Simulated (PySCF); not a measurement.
Trends in electronic spectra. Computed with PySCF, TDDFT CAM-B3LYP/def2-SVPD, vertical, gas phase, core orbitals frozen in the response, def2 core potentials past Kr. Geometries: PBE0-D3(BJ)/def2-SVP; one conformer of each isolated species. Triplets are in the Tamm–Dancoff approximation. Atoms past krypton carry core potentials; spin–orbit coupling is left out.

Question: Rank by computed lowest singlet excitation energy, highest first.
A. `Fc1ccccc1F`
B. `C=NB(N)N`
C. `C#CC1(C#C)CCC1`
D. `C=CS(=O)(=O)C=C`
E. `CC(C)(C)NC`
F. `C[CH2][Ti]([Cl])([Cl])[Cl]`
G. `[NH2][Cd][NH2]`

Answer: C (6.32 eV), E (5.95 eV), D (5.78 eV), A (5.41 eV), G (5.11 eV), B (4.37 eV), F (3.06 eV).

| SMILES | S1 (eV) | T1 (eV) | first f ≥ 0.01 (nm) | α (au) | HOMO (eV) | f (S1) | S1 mainly |
| --- | --- | --- | --- | --- | --- | --- | --- |
| C#CC1(C#C)CCC1 | 6.32 | – | 186 | 88.0 | -8.86 | 0.001 | H→L+2 (49%) |
| CNC(C)(C)C | 5.95 | 5.76 | 174 | 72.0 | -7.70 | 0.004 | H→L (78%) |
| C=CS(=O)(=O)C=C | 5.78 | 4.14 | 196 | 76.1 | -9.75 | 0.007 | H→L (54%) |
| Fc1ccccc1F | 5.41 | 4.08 | 229 | 67.8 | -8.62 | 0.014 | H→L (68%) |
| [NH2][Cd][NH2] | 5.11 | 4.39 | 243 | 48.6 | -8.14 | 0.084 | H→L (85%) |
| C=NB(N)N | 4.37 | 3.67 | 194 | 51.8 | -8.19 | 0.001 | H→L (96%) |
| C[CH2][Ti]([Cl])([Cl])[Cl] | 3.06 | 2.67 | 234 | 104.8 | -9.80 | 0.000 | H→L (90%) |

H and L stand for HOMO and LUMO; a dash means that no computed state gives the value.

Run times: 7 timed runs behind this (TDDFT CAM-B3LYP/def2-SVPD; inputs of 7 to 19 atoms) took 15 s to 6 min of wall time each (median 93 s), on one thread of various AMD EPYC, Arm Neoverse and Intel Xeon processors (where recorded). Some hosts were shared, so the times are rough.
